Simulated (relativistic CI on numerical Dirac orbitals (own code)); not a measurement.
**One change at a time: Rn LVIII**

Base calculation: Dirac-Coulomb-Breit CI, orbitals from a KLI potential per configuration, QED by a radiative potential, unscaled Slater integrals.

Configurations in the expansion (outside the closed core [Ar]): 3d10 4s, 3d10 4p, 3d10 4d, 3d10 4f, 3d10 5s, 3d10 5p, 3d10 5d, 3d10 5f, 3d10 5g, 3d10 6s, 3d9 4s2, 3d10 6p, 3d10 6d, 3d10 6f, 3d9 4s 4p, 3d10 7s, 3d9 4s 4d, 3d10 8s, 3d9 4s 4f, 3d9 4s 5s, 3d9 4s 5p, 3d9 4s 5d, 3d9 4s 5f. Double excitations out of closed p, d and f shells are left out; levels of such configurations are missing from the list, as are those of other unlisted configurations, and high levels can miss mixing partners.

The lowest level and the first level of each name with at least 55 % of one term (blank where a level has no safe partner in the second run):

| Level | Base (eV) | Shift (eV) |
| --- | --- | --- |
| 3d10 4s 2S_1/2 | 0.00 | 0.00 |
| 3d10 4p 2P°_1/2 | 128.93 | -2.17 |
| 3d10 4p 2P°_3/2 | 353.74 | +0.08 |
| 3d10 4d 2D_3/2 | 545.07 | +0.87 |
| 3d10 4d 2D_5/2 | 592.12 | +1.81 |
| 3d10 4f 2F°_5/2 | 793.93 | +2.36 |
| 3d10 4f 2F°_7/2 | 807.37 | +2.99 |
| 3d10 5s 2S_1/2 | 1501.46 | +1.85 |
| 3d10 5p 2P°_1/2 | 1564.73 | +0.87 |
| 3d10 5p 2P°_3/2 | 1671.41 | +1.86 |
| 3d10 5d 2D_3/2 | 1763.42 | +2.23 |
| 3d10 5d 2D_5/2 | 1786.43 | +2.71 |
| 3d10 5f 2F°_5/2 | 1876.60 | +3.00 |
| 3d10 5f 2F°_7/2 | 1884.19 | +3.26 |

At this charge energies of transitions that change n are usually good to better than 1 %, and those within a shell (Δn = 0) to a few per cent.

(1) One thing was changed in a second run, which moved the levels as shown. Which?
A. QED terms removed
B. Breit term removed
C. configuration mixing switched off
D. one mean potential for all configurations

Answers

(1) B. Breit term removed. The Breit term mainly narrows fine-structure intervals, so removing it widens them.

LS names give the leading component of a level, which can be under half, so a name can repeat, a term be missing and a line seem to break the LS rules.

Timing: of two timed runs behind this, the shorter took 0.8 s of wall time and the longer 1.4 s, on one thread of Arm Neoverse V1. The hosts were shared, so the times are rough.
